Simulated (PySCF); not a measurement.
Run record for `[H]/N=C\C1=CC=CCC=C1`: PBE0/def2-SVPD, grid level 4, damping 0.2 at the start, DIIS from the seventh cycle, full TDDFT, 1 singlet.

Method: TDDFT PBE0/def2-SVPD, vertical, gas phase, core orbitals frozen in the response (PySCF 2.14.0, density-fitted response routines). Geometry: GFN2-xTB. The command runs a driver script over a list of jobs; the input below is this job's line of settings and its coordinates in Å.

Command:
```bash
OMP_NUM_THREADS=1 python probes_run.py task.json out
```

Input:
```
{"job": {"kind": "uv", "xc": "PBE0", "basis": "def2-SVPD", "nstates": 1, "ntriplets": 2, "tda": false, "grid": 4, "scf": {"damp": 0.2}}, "charge": 0, "multiplicity": 1}
N      3.081965    -1.285845     0.157199
C      2.426905    -0.325988    -0.332349
C      1.029576     0.045970    -0.093627
C      0.486943     1.054404    -0.833136
C     -0.824075     1.596253    -0.658064
C     -1.898449     0.891101    -0.274864
C     -1.845635    -0.597231    -0.151155
C     -0.981503    -0.810292     1.051894
C      0.332102    -0.572811     1.012194
H      2.563587    -1.862102     0.820743
H      2.959911     0.289399    -1.054599
H      1.133165     1.572287    -1.532095
H     -0.928111     2.656394    -0.850339
H     -2.831120     1.389517    -0.053616
H     -1.368831    -1.031116    -1.034646
H     -2.835382    -1.029707    -0.020818
H     -1.450963    -1.157945     1.960870
H      0.941157    -0.815972     1.874752
```

Problem. What does the run print?

Solution. 
```
damping 0.20 in the first 6 cycles
final grid: 398112 points
cycle   1  E = -364.2224620300  dE =  1.417e+00  |g| = 4.309e-01  |ddm| = 1.131e+01
cycle   2  E = -364.2325536317  dE = -1.009e-02  |g| = 4.210e-01  |ddm| = 3.524e+00
cycle   3  E = -364.2147093501  dE =  1.784e-02  |g| = 5.134e-01  |ddm| = 3.295e+00
cycle   4  E = -364.1626514737  dE =  5.206e-02  |g| = 6.856e-01  |ddm| = 4.220e+00
cycle   5  E = -364.0808812609  dE =  8.177e-02  |g| = 9.202e-01  |ddm| = 5.115e+00
cycle   6  E = -363.0336896303  dE =  1.047e+00  |g| = 2.091e+00  |ddm| = 9.603e+00
cycle   7  E = -357.2531063752  dE =  5.781e+00  |g| = 4.548e+00  |ddm| = 1.510e+01
cycle   8  E = -363.9392185799  dE = -6.686e+00  |g| = 1.179e+00  |ddm| = 1.335e+01
cycle   9  E = -364.1180126484  dE = -1.788e-01  |g| = 7.023e-01  |ddm| = 5.214e+00
cycle  10  E = -364.2651403690  dE = -1.471e-01  |g| = 1.728e-01  |ddm| = 2.742e+00
cycle  11  E = -364.2707126309  dE = -5.572e-03  |g| = 1.009e-01  |ddm| = 7.894e-01
cycle  12  E = -364.2732489732  dE = -2.536e-03  |g| = 3.567e-02  |ddm| = 4.218e-01
cycle  13  E = -364.2735499764  dE = -3.010e-04  |g| = 1.461e-02  |ddm| = 1.383e-01
cycle  14  E = -364.2736054441  dE = -5.547e-05  |g| = 3.916e-03  |ddm| = 4.569e-02
cycle  15  E = -364.2736093815  dE = -3.937e-06  |g| = 1.100e-03  |ddm| = 1.855e-02
cycle  16  E = -364.2736096782  dE = -2.967e-07  |g| = 4.914e-04  |ddm| = 4.574e-03
cycle  17  E = -364.2736097393  dE = -6.119e-08  |g| = 1.115e-04  |ddm| = 1.837e-03
cycle  18  E = -364.2736097422  dE = -2.894e-09  |g| = 4.310e-05  |ddm| = 4.977e-04
cycle  19  E = -364.2736097425  dE = -3.031e-10  |g| = 3.170e-05  |ddm| = 2.161e-04
cycle  20  E = -364.2736097428  dE = -2.647e-10  |g| = 5.467e-06  |ddm| = 1.164e-04
converged SCF energy = -364.2736097428

Static polarisability (au): isotropic 103.165, principal 65.798 104.688 139.010

Singlet excitations
state   eV       nm        f      main configurations
  1   4.2863    289.3   0.00727   H-1->L 0.89

Triplet excitations (Tamm-Dancoff, eV): 2.9104 3.6773
```

H and L stand for HOMO and LUMO; the number after each pair is its weight.

Problem. How does the lowest singlet excitation compare with the HOMO–LUMO gap?

Solution. HOMO -6.86 eV and LUMO -1.69 eV give a gap of 5.17 eV; S1 at 4.29 eV lies 0.88 eV below it.

Problem. Give S1 in cm⁻¹ and kJ/mol.

Solution. 4.2863 eV × 8065.54 = 34571 cm⁻¹; × 96.485 = 413.6 kJ/mol.

In short: SCF converged in 20 cycles with 252 basis and 902 fitting functions; HOMO -6.86 eV, LUMO -1.69 eV; lowest singlet 4.29 eV; lowest triplet 2.91 eV (Tamm–Dancoff); mean polarisability 103.2 au.

The run took 91 s on Arm Neoverse V2, one thread, no GPU, shared host with 96 logical CPUs at a one-minute load of 13, and the process peaked at 0.96 GiB of memory.

Shape of the structure used: `[H]/[N:1]=[CH:2]\[C:3]1=[CH:4][CH:5]=[CH:6][CH2:7][CH:8]=[CH:9]1`: N1–C2–C3–C4 -174°.

One conformer stands for the species.
